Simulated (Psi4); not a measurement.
C₂H₉GeInO₂ (SMILES C[O][In]([GeH3])[O]C), singlet, at a GFN2-xTB geometry (such geometries of metal compounds can be far from the true shape) (core potentials on In).

Input for Psi4:
```
memory 2 GB

molecule mol {
0 1
  In    0.055498   -0.467701   -0.093206
  Ge    0.307909    1.878157    1.040887
  H     1.281575    1.872875    2.191992
  H     0.815026    2.954856    0.100718
  H    -0.982705    2.425321    1.619550
  O    -1.268273   -0.423042   -1.644846
  C    -1.874920    0.803293   -1.902859
  H    -1.530322    1.601738   -1.212314
  H    -1.646572    1.127229   -2.923827
  H    -2.961166    0.716142   -1.793301
  O     0.968917   -2.209147    0.269746
  C     0.697789   -3.406559   -0.418816
  H     0.121922   -3.240934   -1.337250
  H     1.651763   -3.874682   -0.684329
  H     0.135611   -4.089122    0.228328
}

set basis def2-sv(p)
set reference rhf

energy('scf')
print_variables()
```

**Question.** What does this run give for the number of basis functions, total energy, nuclear repulsion energy, dipole moment?

**Answer.** 
The number of basis functions is 132. The total energy comes out as -2494.798610 Ha. The nuclear repulsion energy comes out as 580.4610 Eh and the dipole moment comes out as 1.45 D.
